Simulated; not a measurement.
The gradient vanishes at this geometry of ZrF2(OH)2.

```xyz
7

Zr    -0.3205     0.0000    -0.3749
O     -0.8278     0.0000     1.4818
H     -0.8920     0.0000     2.4424
O      1.5914     0.0000    -0.5998
H      2.5493     0.0000    -0.5024
F     -1.0503     1.5708    -1.2236
F     -1.0503    -1.5708    -1.2236
```
Charge 0, spin multiplicity 1.

Question: Is this stationary point a minimum or a saddle point for PBE-D3(BJ)/def2-TZVP with def2 ECPs, restricted? Give the evidence from the Hessian.

Answer: Minimum. Vibrational wavenumbers (cm⁻¹): 90, 145, 148, 161, 166, 178, 178, 207, 287, 628, 635, 703, 709, 3855, 3858. The finite-difference Hessian keeps the D3 coordination weights fixed.
